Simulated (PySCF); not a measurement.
From one molecule to another.

First species: C6H12Si.
Bonds: C1–Si2, Si2–C3, Si2–C4, C4–C5, C5–C6 (double), C6–C7, Si2–C7. Hydrogens: H8, H9, H10 on C1; H11, H12, H13 on C3; H14, H15 on C4; H16 on C5; H17 on C6; H18, H19 on C7.

Second species: C₆H₁₂Si.
SMILES: `C1CC1C1C[SiH2]C1`

Levels: PBE0/def2-SVPD for HOMO energy, LUMO energy, HOMO–LUMO gap and static isotropic polarisability; TDDFT PBE0/def2-SVPD for lowest singlet excitation; TDA PBE0/def2-SVPD for lowest triplet excitation (Tamm–Dancoff). Geometries: GFN2-xTB. Each species is one conformer at its optimised geometry, gas phase, non-relativistic unless stated. Electronic properties by PySCF.

The conformers computed, where there is a choice (atom-mapped SMILES and torsion angles):
- `[CH2:1]1[CH2:2][CH:3]1[CH:4]1[CH2:5][SiH2:6][CH2:7]1`: C2–C3–C4–C5 88°

The conformers of `C[Si]1(C)CC=CC1` aren't listed.

Task: Which has the higher HOMO energy?

Result: The first: -6.87 eV against -7.72 eV, a difference of 0.85 eV.

Task: Which has the higher LUMO energy?

Result: The first: 0.60 eV against 0.34 eV, a difference of 0.26 eV.

Task: Which has the higher T1 energy?

Result: The second: 6.19 eV against 4.44 eV, a difference of 1.75 eV.

Task: Which of the two has the higher static isotropic polarisability, and by how much?

Result: The second: 94.0 au against 93.4 au, a difference of 0.6 au.

Task: Which of the two has the higher HOMO–LUMO gap, and by how much?

Result: The second: 8.06 eV against 7.47 eV, a difference of 0.59 eV.

Task: Which of the two has the higher S1 energy, and by how much?

Result: The second: 6.83 eV against 6.49 eV, a difference of 0.34 eV.

On the first: The vertical singlet–triplet gap S1 − T1 is 2.05 eV (TDDFT singlet less Tamm–Dancoff triplet; S1: HOMO→LUMO, weight 0.82; T1: HOMO→LUMO+1, weight 0.95). The polarisability is 13.84 Å³ as a volume (1 au = 0.148185 Å³), or 1.51 au for each of the 62 electrons.

On the second: No computed singlet falls in the visible range (750 to 380 nm, 1.65 to 3.26 eV); S1 lies 3.57 eV above its blue end. The principal polarisabilities are 78.8, 87.2 and 116.0 au; their mean is the isotropic value.

Run times: of two timed runs behind this (TDDFT PBE0/def2-SVPD; inputs of 19 atoms), the shorter took 40 s of wall time and the longer 49 s, on one thread of Arm Neoverse V1. The hosts were shared with other jobs.
